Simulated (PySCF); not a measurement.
**Exercise with solution: chemical shift, span and skew from a shielding tensor**

Al2(mu-Me)2(F)4 (C2H6Al2F4), SMILES [CH3][Al]([F])[F].[CH3][Al]([F])[F] (of the two monomers; the molecule is their bridged dimer), neutral, multiplicity 1. Atoms are numbered in the order given.

```xyz
14

Al     1.2633     0.0000     0.0041
Al    -1.2633     0.0000     0.0041
C      0.0000     1.6554    -0.0977
H      0.8478     2.1198     0.4454
H     -0.8478     2.1198     0.4454
H      0.0000     2.0532    -1.1246
F      2.0414     0.0000     1.4762
F      2.1698     0.0000    -1.3910
C      0.0000    -1.6554    -0.0977
H     -0.8478    -2.1198     0.4454
H      0.8478    -2.1198     0.4454
H      0.0000    -2.0532    -1.1246
F     -2.0414     0.0000     1.4762
F     -2.1698     0.0000    -1.3910
```
Charge 0, spin multiplicity 1.

The structure is a stationary point at r2SCAN-D4/def2-SVP. The isomer is the one that the SMILES or the coordinates give; other isomers of the formula were not compared.

GIAO shieldings from PBE0/pcSseg-1 (PySCF), non-relativistic, no solvent. The symmetric part of the tensor of C3 has the principal values 187.4, 188.2, 206.6 ppm. The same nucleus in TMS has σ = 186.3 ppm at this level (PySCF, at its B3LYP-D3(BJ)/def2-TZVP geometry).

Work out the isotropic shielding, the ¹³C shift against TMS, the span and the skew.


σ(iso) = (σ11 + σ22 + σ33)/3 = 194.1 ppm. δ = σ(ref) − σ(iso) = 186.3 − (194.1) = -7.8 ppm.
Span Ω = σ33 − σ11 = 19.2 ppm. Skew κ = 3(σ(iso) − σ22)/Ω = 0.92. Tumbling in solution averages the tensor to δ; in a static solid the shielding alone would spread this spin-1/2 line over Ω.
